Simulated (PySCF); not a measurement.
A series of related compounds: Cu(THT)Cl (SMILES [Cl][Cu]<-[S]1CCCC1); Cu(THT)(SH) (SMILES [SH][Cu]<-[S]1CCCC1); SMILES [SiH3][Cu]<-[S]1CCCC1, C₄H₁₁CuSSi; `N#[C][Cu]<-[S]1CCCC1`, C₅H₈CuNS; Cu(THT)(OH) (SMILES [OH][Cu]<-[S]1CCCC1); SMILES [CH3][Cu]<-[S]1CCCC1, C₅H₁₁CuS.

Computed data (PySCF 2.14): shielding tensors at B3LYP/pcSseg-1 (pcSseg-2 on Cu) (GIAO), geometry from PBE0-D3(BJ)/def2-SVP. In vacuum, one computed conformer, non-relativistic Hamiltonian, one averaged value for each set of equivalent atoms.

How does the 63Cu shielding change along the series?

Results:


| compound | change | σ (ppm) | HOMO–LUMO gap (eV) |
| --- | --- | --- | --- |
| Cu(THT)Cl | base | 1068 | 5.63 |
| Cu(THT)(SH) | anion: Cl to SH | 1055 | 4.67 |
| Cu(THT)(SiH3) | anion: Cl to SiH3 | 1380 | 5.26 |
| Cu(THT)(CN) | anion: Cl to CN | 1197 | 6.01 |
| Cu(THT)(OH) | anion: Cl to OH | 713 | 4.95 |
| Cu(THT)Me | anion: Cl to Me | 1027 | 5.08 |

Run times: 6 timed runs behind this (B3LYP/pcSseg-1 Cu:pcSseg-2 NMR shielding; inputs of 15 to 18 atoms) needed 35 s to 1.8 min of wall time each (median 54 s), on one thread of various Arm Neoverse and Intel Xeon processors. The hosts were shared with other jobs, which can slow a run.
